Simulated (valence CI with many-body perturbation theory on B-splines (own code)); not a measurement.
## E1 transitions of Ra⁵⁶⁺

Method: relativistic CI+MBPT: four valence electrons over a frozen Dirac-Fock core [Ar] 3d10, radial functions for each j: 11 s, 11 p, 9 d, 7 f, 5 g, 2 h, 1 i, with the one-electron correlation potential Σ1 (screened to all orders), the two-electron term Σ2, the three-electron term Σ3, Breit, model QED; selected single and double excitations, second order for the rest (own B-spline code, finite nucleus).

No measured spectrum was set against this ion. As an estimate, large intervals hold to a few tenths of a per cent, small ones and those within an open d or f shell to about a per cent.

Lines 101 to 150 of 257 in falling wavelength, among levels below 919.70 eV, chosen from the strongest by gf and those to the six lowest levels. Wavelengths and rates use the calculated energies. Electric multipoles are in the length gauge, E1 and E2 with the static RPA response of the core. Weak lines are less certain than strong ones. Lines between different terms over intervals too small for the method are left out, as are lines whose strength nearly cancels. The highest levels of a list are the least certain.

Levels are named by their leading jj configuration (3d3/2^4 stands for four electrons in 3d with j = 3/2), which in mixed levels can hold well under half, so a name can repeat and another be missing. Letters in brackets count levels of one name in rising energy.

```csv
λ vac (Å),Upper,Lower,A (s⁻¹),log gf,Branch %
46.56,(4s 4p1/2 4p3/2 4d5/2) J=2 [b],(4s 4p1/2 4p3/2^2) J=3,1.56e+11,-0.60,14.9
46.54,(4s 4p1/2 4p3/2 4d5/2) J=0,(4s 4p1/2 4p3/2^2) J=1 [a],3.44e+11,-0.95,22.9
46.49,(4s^2 4p3/2 4d5/2) J=1,(4s^2 4p3/2^2) J=0,7.36e+11,-0.15,81.9
46.45,(4s 4p1/2 4p3/2 4d5/2) J=3 [d],(4s 4p1/2 4p3/2^2) J=2 [b],9.82e+11,0.35,34.9
46.40,(4s 4p1/2 4p3/2 4d5/2) J=2 [c],(4s 4p1/2 4p3/2^2) J=1 [a],4.06e+11,-0.18,16.4
46.31,(4s 4p1/2 4p3/2 4d5/2) J=2 [d],(4s 4p1/2 4p3/2^2) J=1 [b],8.35e+11,0.13,23.9
46.29,(4s 4p1/2 4p3/2 4d5/2) J=1 [b],(4s 4p1/2 4p3/2^2) J=0,4.26e+11,-0.39,29.0
46.16,(4s 4p1/2 4p3/2 4d5/2) J=3 [a],(4s 4p1/2 4p3/2^2) J=2 [a],5.28e+11,0.07,57.6
45.99,(4s 4p1/2 4p3/2 4d5/2) J=2 [d],(4s 4p1/2 4p3/2^2) J=2 [b],1.62e+11,-0.59,4.6
45.67,(4s 4p1/2 4p3/2 4d5/2) J=2 [d],(4s 4p1/2 4p3/2^2) J=1 [a],3.11e+11,-0.31,8.9
45.58,(4s 4p1/2 4p3/2 4d5/2) J=3 [c],(4s 4p1/2 4p3/2^2) J=3,2.79e+10,-1.22,1.0
45.27,(4s 4p1/2 4p3/2 4d5/2) J=4 [c],(4s 4p1/2 4p3/2^2) J=3,6.49e+11,0.25,32.5
45.21,(4s 4p1/2 4p3/2 4d5/2) J=3 [b],(4s 4p1/2 4p3/2^2) J=2 [a],3.72e+11,-0.10,29.8
45.20,(4s^2 4p3/2 4d5/2) J=3,(4s^2 4p3/2^2) J=2,1.40e+12,0.48,98.6
45.13,(4s 4p1/2^2 4d5/2) J=2,(4s 4p1/2^2 4p3/2) J=2,9.76e+10,-0.83,16.1
45.12,(4s 4p1/2 4p3/2 4d5/2) J=1 [a],(4s 4p1/2 4p3/2^2) J=2 [a],9.64e+10,-1.05,9.3
44.52,(4s^2 4p3/2 4d5/2) J=1,(4s^2 4p3/2^2) J=2,1.28e+11,-0.94,14.2
44.38,(4s 4p1/2^2 4f5/2) J=2,(4s 4p1/2^2 4d3/2) J=2,8.34e+10,-0.91,12.2
44.19,(4s 4p1/2^2 4f5/2) J=3,(4s 4p1/2^2 4d3/2) J=2,4.23e+11,-0.06,83.4
43.86,(4s^2 4p1/2 4f5/2) J=3,(4s^2 4p1/2 4d3/2) J=2,4.15e+11,-0.08,96.7
43.73,(4s 4p1/2 4p3/2 4d5/2) J=3 [c],(4s 4p1/2 4p3/2^2) J=2 [a],4.27e+11,-0.07,15.4
43.61,(4s 4p1/2^2 4f5/2) J=2,(4s 4p1/2^2 4d3/2) J=1,5.22e+11,-0.13,76.5
43.36,(4s 4p1/2 4p3/2 4d5/2) J=3 [d],(4s 4p1/2 4p3/2^2) J=3,9.93e+10,-0.71,3.5
42.68,(4s^2 4p1/2 4f5/2) J=2,(4s^2 4p1/2 4d3/2) J=2,6.65e+10,-1.04,15.2
40.95,(4s^2 4p1/2 4f7/2) J=3,(4s^2 4p1/2 4d3/2) J=2,1.25e+07,-4.66,0.0
39.42,(4s 4p1/2 4p3/2 4d3/2) J=4,(4s^2 4p1/2 4d5/2) J=3,3.76e+10,-1.10,62.4
37.65,(4p1/2^2 4p3/2^2) J=2,(4s^2 4p1/2 4d3/2) J=2,6.16e+07,-4.18,0.0
36.42,(4s^2 4p1/2 4f5/2) J=2,(4s 4p1/2^2 4p3/2) J=1,8.24e+10,-1.09,18.8
35.30,(4s^2 4p1/2 4f5/2) J=3,(4s 4p1/2^2 4p3/2) J=2,2.09e+08,-3.56,0.0
34.53,(4s^2 4p1/2 4f5/2) J=2,(4s 4p1/2^2 4p3/2) J=2,1.39e+09,-2.91,0.3
34.17,(4s 4p1/2 4p3/2^2) J=2 [a],(4s^2 4p1/2 4p3/2) J=2,1.72e+10,-1.82,2.4
34.12,(4s 4p1/2 4p3/2 4d5/2) J=2 [a],(4s^2 4p1/2 4d5/2) J=2,3.64e+11,-0.50,43.9
34.09,(4s 4p1/2 4p3/2 4d3/2) J=1 [a],(4s^2 4p1/2 4d3/2) J=2,1.92e+10,-2.00,17.5
34.03,(4s 4p1/2 4p3/2 4d3/2) J=2 [a],(4s^2 4p1/2 4d3/2) J=2,6.99e+10,-1.22,14.3
33.69,(4s 4p1/2 4p3/2 4d3/2) J=3 [a],(4s^2 4p1/2 4d3/2) J=2,3.43e+10,-1.39,25.2
33.67,(4s 4p1/2 4p3/2^2) J=2 [a],(4s^2 4p1/2 4p3/2) J=1,6.92e+11,-0.23,97.0
33.57,(4s 4p1/2 4p3/2 4d5/2) J=3 [a],(4s^2 4p1/2 4d5/2) J=3,1.00e+11,-0.93,10.9
33.39,(4s^2 4p1/2 4f7/2) J=3,(4s 4p1/2^2 4p3/2) J=2,9.44e+09,-1.96,2.5
33.12,(4s 4p1/2 4p3/2^2) J=3,(4s^2 4p1/2 4p3/2) J=2,5.36e+11,-0.21,95.6
33.06,(4s 4p1/2 4p3/2 4d5/2) J=3 [b],(4s^2 4p1/2 4d5/2) J=3,3.63e+11,-0.38,29.1
32.80,(4s 4p1/2 4p3/2 4d5/2) J=4 [b],(4s^2 4p1/2 4d5/2) J=3,2.89e+11,-0.38,41.2
32.75,(4s 4p1/2 4p3/2 4d5/2) J=2 [b],(4s^2 4p1/2 4d5/2) J=3,3.90e+11,-0.50,37.3
32.69,(4p1/2^2 4p3/2^2) J=2,(4s 4p1/2^2 4p3/2) J=1,1.22e+12,-0.01,53.1
32.29,(4s 4p3/2^3) J=2,(4s^2 4p3/2^2) J=2,2.34e+12,0.26,99.8
32.26,(4s 4p1/2 4p3/2 4d5/2) J=3 [c],(4s^2 4p1/2 4d5/2) J=3,5.75e+10,-1.20,2.1
32.16,(4s 4p1/2 4p3/2 4d5/2) J=3 [c],(4s^2 4p1/2 4d5/2) J=2,2.16e+12,0.37,78.2
32.10,(4s 4p1/2 4p3/2 4d5/2) J=4 [c],(4s^2 4p1/2 4d5/2) J=3,1.31e+12,0.26,65.7
32.04,(4s 4p1/2 4p3/2 4d3/2) J=1 [d],(4s^2 4p1/2 4d3/2) J=1,1.26e+12,-0.23,19.5
32.03,(4s 4p1/2 4p3/2^2) J=0,(4s^2 4p1/2 4p3/2) J=1,1.11e+12,-0.77,100.0
31.98,(4s 4p1/2 4p3/2 4d3/2) J=2 [b],(4s^2 4p1/2 4d3/2) J=2,1.41e+12,0.03,66.6
```

Cost: the calculation behind this took 6.2 min of wall time on one thread of Intel Xeon Platinum 8259CL (Skylake/Cascade Lake). The host was shared with other jobs, which can slow a run.
